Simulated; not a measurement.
## Β-hydrogen elimination

Start structure (C3H8AlF, closed shell), relaxed at PBE0-D4/def2-TZVP:

```xyz
13
angstrom
Al -0.1359 0.9962 0.6982
C 0.3298 -0.8735 1.0117
C 0.3801 -1.7611 -0.2319
H 1.1186 -1.4046 -0.9555
C -0.5482 1.8187 -1.0139
F -0.1921 1.9816 2.0322
H 1.2936 -0.8955 1.5365
H -0.3844 -1.2774 1.7408
H 0.6420 -2.7953 0.0105
H -0.5818 -1.7872 -0.7516
H -1.5958 2.1358 -1.0477
H -0.3790 1.1435 -1.8561
H 0.0531 2.7189 -1.1731
```

The step: C₃H₈AlF ([CH3][CH2][Al]([CH3])[F]) → CH₄AlF ([CH3][AlH][F]) + C₂H₄ (C=C); bonds formed: Al1–H4; bonds broken: Al1–C2, C3–H4. Basis: def2-TZVPP and def2-QZVPP; cores frozen in the correlated methods. Extrapolation: Hartree–Fock as exp(−7.88 √X), correlation as X^−2.97. Energies below are by CCSD(T) at an estimated basis limit (MP2 extrapolated from triple and quadruple zeta, plus CCSD(T) − MP2 in triple zeta).

Problem. What are the electronic barrier and the energy of the step, from the start structure to the end structure? (An estimate is asked for; the value comes from the calculation.)

Solution. The calculation gives: Barrier 161.9 kJ/mol; step energy 92.4 kJ/mol (uphill); reverse barrier, their difference, 69.5 kJ/mol. Barrier and step energy count from the start structure, the reverse barrier from the end structure.

The saddle point: One imaginary mode of 647i cm⁻¹.
```tsv
pair	start (Å)	saddle (Å)	end (Å)
Al1–H4	3.17	1.67	1.59
Al1–C2	1.95	2.12	2.54
C3–H4	1.09	1.74	2.82
```

Zero-point energy (harmonic, PBE0-D4): ZPE is 268.9 kJ/mol at the start and 259.0 kJ/mol at the saddle, so the barrier goes from 161.9 to 152.1 kJ/mol.

The T1 diagnostic stays at or below 0.015.

Such eliminations are a main way in which metal alkyl precursors decompose in metal-organic vapour deposition.

Labels in which every atom is bracketed show which atoms are joined, not bond orders.

For scale, one of the runs: CCSD(T)/def2-TZVPP, 278 basis functions, launched by `dft run in.yaml --threads 8 --pin off --events-out ev --progress --plain --max-ram 19148MiB`. Hardware: 8 CPU threads of a Oxide Virtual Turin-like, shared host. Wall time 66 s; peak host memory 7.9 GiB.
